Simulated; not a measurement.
Ac V, configuration [Hg] 6p5 (the NIST ground configuration).

Calculated with a radial shooting solver on a logarithmic mesh with Libxc functionals: scalar-relativistic Kohn-Sham, PW91, spin-polarised, spherical densities, point nucleus; open shells are filled with parallel spins first (spin-orbit coupling, left out, can overturn this in heavy ions).

Energy parts (Ry):
part                        energy
total                  -51406.0668
kinetic                 59733.9777
electron-nucleus      -129296.4342
Hartree                 19048.1268
exchange-correlation     -891.7371

Orbitals (lengths in bohr, moments of r in powers of bohr):
orbital  occ.  eigenvalue (Ry)       <r^4>      <r^2>
1s up       1        -7876.723   2.325e-07  0.0002866
1s down     1        -7876.720   2.325e-07  0.0002866
2s up       1        -1456.234  0.00003237   0.004303
2s down     1        -1456.233  0.00003237   0.004303
2p up       3        -1222.695  0.00002864   0.003791
2p down     3        -1222.693  0.00002864   0.003791
3s up       1        -365.0972    0.001146    0.02758
3s down     1        -365.0954    0.001146    0.02758
3p up       3        -299.7298    0.001339    0.02926
3p down     3        -299.7279    0.001339    0.02926
3d up       5        -240.2702    0.001031    0.02431
3d down     5        -240.2684    0.001031    0.02431
4s up       1        -92.67365     0.02367     0.1286
4s down     1        -92.67074     0.02367     0.1286
4p up       3        -71.30363     0.03252     0.1492
4p down     3        -71.30057     0.03252     0.1492
4d up       5        -48.86298     0.04155     0.1639
4d down     5        -48.85960     0.04155     0.1639
4f up       7        -24.72036     0.05179     0.1687
4f down     7        -24.71677     0.05177     0.1687
5s up       1        -21.91288      0.4553     0.5689
5s down     1        -21.90518      0.4552     0.5689
5p up       3        -15.46190      0.7553     0.7254
5p down     3        -15.45424      0.7538     0.7250
5d up       5         -8.46775       1.659      1.044
5d down     5         -8.45508       1.645      1.040
6s up       1         -5.48784       10.51      2.733
6s down     1         -5.43459       10.47      2.725
6p up       3         -3.89284       21.60      3.893
6p down     2         -3.83288       21.83      3.907
5f up       0         -2.43398       16.29      2.966
5f down     0         -2.39298       16.24      2.947
6d up       0         -2.26523       73.70      7.120
6d down     0         -2.21847       76.64      7.256
7s up       0         -2.11022       179.1      11.52
7s down     0         -2.08605       182.0      11.62
7p up       0         -1.64104       337.6      15.81
7p down     0         -1.62093       344.5      15.94

The highest occupied level is 6p down at -52.149 eV. The density falls to 0.001 e/bohr^3 at r = 3.53 bohr. Spin moment in Bohr magnetons: 1. Summed over all electrons, <r^2> = 46.52 bohr^2, which gives a Langevin (diamagnetic) susceptibility term of -36.8 x 10^-6 cm^3/mol.

The run behind this took 0.38 s (wall time) on one thread (processor not recorded).
